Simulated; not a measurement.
Results of a calculation; reference values are marked as such.
Neutral chromium, 24 electrons, occupied as [Ar] 3d4.75 4s1 5s0.25 (fractional occupations, a model configuration). Level of theory: non-relativistic Kohn-Sham, PBE, spin-unpolarised, spherical densities, point nucleus (a radial shooting solver on a logarithmic mesh with Libxc functionals).

Normalised radial functions P(r) = r R(r), r in bohr:

r              2s
0.005342   0.3223
0.006219   0.3671
0.007298   0.4194
0.008496   0.4738
0.00997    0.5356
0.01161    0.5980
0.01362    0.6662
0.01586    0.7315
0.01861    0.7977
0.02166    0.8546
0.02542    0.9027
0.02959    0.9312
0.03473    0.9350
0.04043    0.9056
0.04744    0.8301
0.05523    0.7079
0.06481    0.5187
0.07546    0.2784
0.08855   -0.0356
0.1031    -0.3818
0.121     -0.7759
0.1408    -1.1495
0.1653    -1.5028
0.1924    -1.7610
0.2258    -1.9135
0.2628    -1.9226
0.3084    -1.7874
0.3591    -1.5434
0.4214    -1.2112
0.4906    -0.8783
0.5757    -0.5633
0.6702    -0.3298
0.7865    -0.1639
0.9156    -0.0728
1.074     -0.0260
1.251     -0.0081
1.468     -0.0019
1.709     -0.0004
2.005     0.0000
2.334     0.0000
2.74      0.0000
3.189     0.0000
3.743     0.0000
4.357     0.0000
5.113     0.0000
5.952     0.0000
6.985     0.0000
8.132      0.0000
9.543      0.0000
11.11      0.0000
13.04      0.0000
15.18      0.0000
17.81      0.0000
20.73      0.0000
24.33      0.0000
28.33      0.0000
33.24      0.0000
38.7       0.0000

2s: eigenvalue -659.72 eV, 1 radial node at r = 0.0871 bohr, <r> = 0.296 bohr, 90 % of the charge inside 0.459 bohr.

Run time: the calculation behind this took 0.13 s on one thread (processor not recorded).
